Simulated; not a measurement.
Someone meant to run PBE/cc-pVDZ on H2N, charge -1, singlet, at a GFN2-xTB geometry (a gas-phase anion, which may not be bound at this level).

The program was given this input:
Input:
```yaml
crystal:
  periodic: [false, false, false]
  atoms:
    - {symbol: N, position_ang: [-0.00186075, 0.10526655, 0.10524874]}
    - {symbol: H, position_ang: [0.81703017, -0.33632412, -0.38615523]}
    - {symbol: H, position_ang: [-0.80400491, -0.40054172, -0.35058595]}
basis:
  gaussian:
    orbitals: cc-pVDZ
hamiltonian:
  xc: pbe
total_charge: -1
magnetization: {spin_polarized: true, initial_magnetization: 1}
```

What the program printed (banner, timings and long lists left out):

```
Error: a molecule whose nuclei and cores have a total charge of 9 cannot have a net charge of -1 together with 1 unpaired electrons
```

Task: Why isn't this the intended calculation, and what should change?

Result: initial_magnetization was given the multiplicity, not the unpaired electrons. The program stops before any SCF cycle: `Error: a molecule whose nuclei and cores have a total charge of 9 cannot have a net charge of -1 together with 1 unpaired electrons`. Mend: 0.
```diff
 total_charge: -1
-magnetization: {spin_polarized: true, initial_magnetization: 1}
```
The mended run converges to -55.76637 Eh.
